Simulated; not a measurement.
Relaxations of different proposals for one formula. CH6F2Si2, drawn as FC[SiH2][SiH2]F. Multiplicity 1 throughout.

Atoms are numbered as in this geometry, which each start damages in one way:

```xyz
11

F     -2.6085     0.0982     1.0712
C     -1.4151     0.6109     0.6006
Si    -0.3026    -0.7902     0.0696
Si     1.6239     0.0446    -0.6900
F      2.3708     0.9313     0.5343
H     -0.9191     1.1919     1.4051
H     -1.6134     1.2741    -0.2663
H     -0.9579    -1.5597    -0.9983
H     -0.0366    -1.6681     1.2187
H      1.3543     0.9235    -1.8375
H      2.5042    -1.0566    -1.1074
```
Charge 0, spin multiplicity 1.

Calculation: PBE0/def2-TZVP, restricted.

```
                                          start               first stationary point                                                             final structure  point group  ΔE (kcal/mol)
-  --------------------------------------------  -----------------------------------  --------------------------------------------------------------------------  -----------  -------------
A              positions of C2 and F5 exchanged  minimum of the loosely bound pieces    complex of CH5FSi2 + FH (closest contact F···H 1.8 Å), F.F[SiH2]C=[SiH2]           C1           13.4
B                all coordinates scaled by 1.20                              minimum                                                                  same bonds           C1            0.0
C             positions of Si4 and F5 exchanged                              minimum  unit of CH5FSi2 + FH held by a long Si···F bond of 2.29 Å, F.FC[SiH2][SiH]           C1           76.7
D  every atom displaced at random, sigma 0.45 A                              minimum                                                                  same bonds           C1            0.0
E  every atom displaced at random, sigma 0.10 A                              minimum                                                                  same bonds           C1            0.0
```

ΔE is the electronic energy of the final structure above the lowest one found. Bonds are judged by distance (1.2 times the sum of covalent radii, 1.32 for bridging hydrogen, 1.5 where pieces are held stiffly; atoms across a flat four-ring of two O, N, S or halogen bridges, and doubly bridged s-block atoms, are not joined). A few starts can't show that the lowest structure is among them.
A: Distances between the pieces and their soft modes are only loosely converged.
